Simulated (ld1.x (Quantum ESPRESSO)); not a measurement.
Scattering properties, TM semilocal potential for Pr (Z = 59)

```
Element                 : Pr (Z = 59)
Generator               : ld1.x (Quantum ESPRESSO) 7.5
Type                    : norm-conserving Troullier–Martins (semilocal form)
Functional              : LDA (PZ)
Relativity              : scalar-relativistic
Frozen core             : [Kr] 4d10
Valence charge          : 13
Reference configuration : 4f3 5s2 5p6 5d0 6s0 6p0 (charge +2)
Partial waves           : 5s (bound): rc 2.30 bohr; 5p (bound): rc 1.55 bohr; 4f (bound): rc 1.10 bohr; 5d (bound, empty): rc 2.05 bohr
Local potential         : the d channel
Core correction         : none
```

The phase is arctan(r·u′/u) with u = r·R(r), unwrapped; energies in Ry, scanned from -6 to 5 Ry. A pole is an energy at which the radial function vanishes at the test radius. The pseudo phase is shifted by a multiple of π to meet the all-electron one at the reference energy, and phase errors are pseudo minus all-electron; the curves can meet again beyond the range given. Levels narrower than the energy grid can be missing from the lists of poles.

```tsv
channel	radius (bohr)	reference energy (Ry)	poles, all-electron	poles, pseudo	unbroken range about the reference energy with phases within 0.05 rad	phase error 1 Ry above the reference energy (rad)
s	2.50	-3.82	-3.45	-3.46, 2.15	below -1.8	-0.013
p	2.50	-2.52	-1.81	-1.81	below 1.1	-0.001
d	2.50	-1.00	0.77	0.74	below 3.1	-0.002
f	2.50	-1.04	-0.88, 4.16	-0.88, 4.29	below 1.2	+0.002
```

Phases in the f channel:

```
E (Ry)  all-electron  pseudo
 -6.00         1.403   1.403
 -5.74         1.399   1.399
 -5.48         1.394   1.394
 -5.22         1.390   1.390
 -4.96         1.385   1.385
 -4.70         1.379   1.379
 -4.44         1.373   1.373
 -4.18         1.366   1.366
 -3.92         1.359   1.359
 -3.66         1.350   1.350
 -3.40         1.341   1.341
 -3.14         1.330   1.330
 -2.88         1.317   1.317
 -2.62         1.301   1.301
 -2.36         1.281   1.281
 -2.10         1.254   1.254
 -1.84         1.214   1.214
 -1.58         1.143   1.143
 -1.32         0.935   0.936
 -1.06        -0.915  -0.914
 -0.80        -1.662  -1.662
 -0.54        -1.799  -1.798
 -0.28        -1.880  -1.879
 -0.02        -1.955  -1.953
  0.24        -2.044  -2.040
  0.50        -2.166  -2.158
  0.76        -2.353  -2.338
  1.02        -2.669  -2.638
  1.28        -3.163  -3.112
  1.54        -3.693  -3.642
  1.80        -4.054  -4.018
  2.06        -4.266  -4.241
  2.32        -4.396  -4.377
  2.58        -4.483  -4.468
  2.84        -4.545  -4.532
  3.10        -4.592  -4.580
  3.36        -4.629  -4.618
  3.62        -4.660  -4.649
  3.88        -4.687  -4.676
  4.14        -4.711  -4.699
  4.40        -4.733  -4.721
  4.66        -4.754  -4.741
  4.92        -4.774  -4.760
```

Cost: the run behind this took 3.2 s of wall time on one thread (processor not recorded).
